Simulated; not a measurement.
The input (input.yaml):

```yaml
crystal:
  periodic: [false, false, false]
  atoms:
    - { symbol: Ta, position_ang: [0.0, 0.0, 0.0] }
    - { symbol: O, position_ang: [2.37, 0.0, 0.0] }
    - { symbol: H, position_ang: [2.7071, -0.5308, 0.7903] }
    - { symbol: Cl, position_ang: [0.0, 0.0, 2.47] }
    - { symbol: O, position_ang: [0.0, 0.0, -2.02] }
    - { symbol: H, position_ang: [-0.6343, -0.71, -2.3571] }
    - { symbol: Cl, position_ang: [-1.235, 2.139, 0.0] }
    - { symbol: Cl, position_ang: [-1.235, -2.139, 0.0] }
    - { symbol: "N", position_ang: [0.7757, 1.9227, 1.3241] }
    - { symbol: H, position_ang: [1.1193, 1.7788, 2.3165] }
    - { symbol: H, position_ang: [0.7664, 2.8951, 0.9022] }
    - { symbol: H, position_ang: [1.9581, 1.1538, 0.7945] }
basis:
  gaussian: { orbitals: def2-SVP }
hamiltonian:
  xc: pbe
relax:
  f_tol: 0.15
  max_steps: 25
  restrain:
    - { distance: [0, 8], at: 3.36, k: 30.0 }
    - { distance: [11, 1], at: 2.21, k: 30.0 }
    - { distance: [0, 1], at: 2.02, k: 30.0 }
    - { distance: [11, 8], at: 1.06, k: 30.0 }
```

Run as:

```bash
$ dft run input.yaml --threads 4 --pin off --max-ram 5120MiB --backend cpu --events-out ev --progress --plain --runs-dir out
```

Hardware: 4 threads of Intel(R) Xeon(R) Platinum 8175M CPU @ 2.50GHz (Skylake/Cascade Lake), on a shared host.

Task: Roughly how long does this run take, and how much memory?

Result: 80 s, with a peak of 0.28 GiB, for 19 ionic steps.
